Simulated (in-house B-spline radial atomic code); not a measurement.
**Lr⁶⁰⁺: [Kr] 4d7**

Computed with an all-electron radial atomic-structure program (B-spline basis): Dirac-Kohn-Sham CAM-B3LYP, spherical fractional occupations, Fermi nucleus of rms radius 5.94651 fm.

Screening seen three ways: the hydrogenic charge with the same mean radius, Z_r = [3n² - l(l+1)]/(2<r>), the one with the same energy, Z_e = n√(-2ε), and Slater's rules. Values are occupation-weighted means over j. An effective charge above Z reflects the relativistic contraction of the inner shells.

```
shell  electrons   ε (eV)  <r> (bohr)     Z_r     Z_e  Slater
   1s          2  -156840     0.01143  131.20  107.37  102.70
   2s          2   -33405     0.04702  127.60   99.10   98.85
   2p          6   -27938     0.04521  110.60   90.63   98.85
   3s          2   -11163      0.1223  110.40   85.93   91.75
   3p          6  -9638.9      0.1273   98.17   79.85   91.75
   3d         10  -8260.8      0.1182   88.83   73.92   81.85
   4s          2  -5098.1      0.2489   96.41   77.43   75.25
   4p          6  -4541.8       0.264   87.12   73.08   75.25
   4d          7  -4002.9      0.2662   78.88   68.61   64.90
```

The least bound orbital is 4d5/2 at -3961 eV, while the most diffuse is 4p3/2 (<r> = 0.2741 bohr against 0.2694 bohr): energy order and size order differ.

Spin-orbit splittings of the orbital energies (j = l + 1/2 above j = l - 1/2 when positive): 2p 6837 eV, 3p 1660 eV, 3d 312.9 eV, 4p 545.9 eV, 4d 103.6 eV.

For the 1s electron the small component carries 16.7 % of the norm, the zero-frequency Breit interaction raises the level by 766.3 eV, self-energy by 565.6 eV, and vacuum polarisation lowers it by 169.3 eV.

Caution: exact exchange at fractional occupations of open shells leaves self-interaction of up to several eV.

The run behind this needed 2.7 s of wall time on one thread (processor not recorded).
